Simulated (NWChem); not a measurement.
# BAsH₆; SMILES of its parts B.[AsH3]

```xyz
8

B      0.0000     0.0000    -1.6954
H      0.8854     0.7938    -1.9633
H      0.2448    -1.1637    -1.9633
H     -1.1302     0.3699    -1.9633
As     0.0000     0.0000     0.3554
H      1.2564    -0.4157     1.0829
H     -0.9882    -0.8803     1.0829
H     -0.2682     1.2960     1.0829
```
Atoms are numbered in this order, from 1.

Level: PBE0/def2-SVP (NWChem), optimised geometry, unscaled harmonic frequencies. 

```tsv
frequency (cm⁻¹)	IR intensity (km/mol)
194	0.0
335	0.6
335	0.6
453	0.3
776	4.6
776	4.6
918	182.6
1025	6.8
1025	6.8
1055	63.6
1121	2.0
1121	2.0
2293	76.1
2307	38.9
2307	38.9
2461	37.9
2569	104.6
2569	104.6
```

```
Quantity                                                                           Result
-----------------------------------------------------------------------  ----------------
zero-point energy                                                           33.8 kcal/mol
thermal correction to the enthalpy at 298.15 K (with zero-point energy)     37.4 kcal/mol
heat capacity Cv                                                         15.8 cal/(mol K)
entropy at 298.15 K and 1 atm (symmetry number 3)                        65.7 cal/(mol K)
dipole moment                                                                      4.06 D
```

Rigid rotor and harmonic oscillator.
